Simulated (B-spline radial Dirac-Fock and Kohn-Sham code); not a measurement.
Level of theory: relaxed Dirac-Fock hole states (ΔSCF) with Breit and QED corrections and a finite nucleus; a B-spline atomic structure program. Free neutral atoms.

**Question.** Order these X-ray lines by photon energy, lowest first.
A. Np Lβ4
B. Fr Lβ4
C. Mo Kα2
D. Re Lβ15
E. Hg Lβ6
F. Pb Lβ2

**Answer.** D (10259.0 eV), E (11474.4 eV), F (12618.3 eV), B (14318.1 eV), A (17060.6 eV), C (17372.9 eV).

**Question.** Order these X-ray lines by photon energy, lowest first.
A. Bi Lℓ
B. Eu Lα2
C. Hf Lβ4
D. Zn Kα1
E. Pt Lα2
F. In Lγ2

**Answer.** F (4155.7 eV), B (5816.4 eV), D (8638.1 eV), C (8909.7 eV), E (9360.8 eV), A (9411.6 eV).

**Question.** Order these X-ray lines by photon energy, lowest first.
A. Gd Lγ1
B. W Lβ3
C. Pa Lα2
D. As Kβ1
E. Tb Lγ3
F. Dy Lβ7

**Answer.** F (7735.0 eV), A (7778.7 eV), E (8421.7 eV), B (9822.3 eV), D (11722.9 eV), C (13120.1 eV).

Values without a named source are computed, but for edge energies of neutral atoms, which are taken from tables.
